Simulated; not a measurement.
All-electron atom: Lr V in [Rn] 5f13. All-electron calculation, scalar-relativistic Kohn-Sham, PBEsol, spin-polarised, spherical densities, finite nucleus; open shells are filled with parallel spins first (spin-orbit coupling, left out, can overturn this in heavy ions); Fermi nuclear charge, rms radius 5.95 fm (estimated from 0.836 A^(1/3) + 0.57 fm). Program: a radial shooting solver on a logarithmic mesh with Libxc functionals.

Local quantities along the radius. ELF = 1/(1 + alpha^2) is the electron localisation function; alpha = (tau - tau_W)/tau_unif compares the Pauli kinetic energy density with that of the uniform gas (summed over spins); r v_xc is r times the local exchange-correlation potential of spin up (hartree bohr). tau is taken from the large components.

r (bohr),ELF,alpha,r v_xc
0.001007,1.000,0.01934,-0.1742
0.001343,0.999,0.02381,-0.2039
0.001792,0.999,0.03061,-0.2398
0.002409,0.998,0.04200,-0.2827
0.003213,0.996,0.06137,-0.3291
0.004285,0.991,0.09793,-0.3775
0.005715,0.971,0.1735,-0.4236
0.007684,0.891,0.3492,-0.4633
0.01025,0.656,0.7240,-0.4910
0.01367,0.383,1.270,-0.5154
0.01838,0.366,1.317,-0.5774
0.02451,0.590,0.8330,-0.7014
0.03269,0.746,0.5829,-0.8242
0.0436,0.653,0.7290,-0.8855
0.05862,0.371,1.302,-0.8976
0.07819,0.471,1.060,-1.032
0.1043,0.697,0.6595,-1.213
0.1402,0.489,1.022,-1.210
0.187,0.370,1.305,-1.250
0.2494,0.691,0.6685,-1.489
0.3327,0.566,0.8762,-1.426
0.4473,0.306,1.504,-1.264
0.5965,0.628,0.7692,-1.451
0.7956,0.543,0.9181,-1.439
1.07,0.469,1.065,-1.332
1.427,0.537,0.9282,-1.206
1.903,0.398,1.230,-0.9195
2.538,0.090,3.171,-0.5402
3.412,0.003,18.36,-0.3440
4.551,0.000,267.2,-0.1089

On this mesh the ELF has minima near r = 0.016, 0.068, 0.16, 0.45, 1.1 bohr, which separate the shells, and maxima near 0.033 (0.75), 0.10 (0.70), 0.29 (0.70), 0.60 (0.63), 1.4 (0.54).

Self-consistent cycle (total energy in hartree, residual of the potential): 1: -37432.41580, 3e+01; 2: -37473.93036, 2e+01; 3: -37480.86137, 2e+00; 4: -37479.57907, 2e+00; 5: -37480.22194, 4e-01; 6: -37480.25771, 7e-02; 7: -37480.26003, 4e-03; 8: -37480.26010, 5e-03; 9: -37480.26015, 5e-04; 10: -37480.26014, 1e-04; 11: -37480.26015, 4e-05; 12: -37480.26015, 6e-06; 13: -37480.26015, 5e-08; 14: -37480.26015, 2e-08.

Timing: the calculation behind this took 0.37 s (wall time) on one thread (processor not recorded).
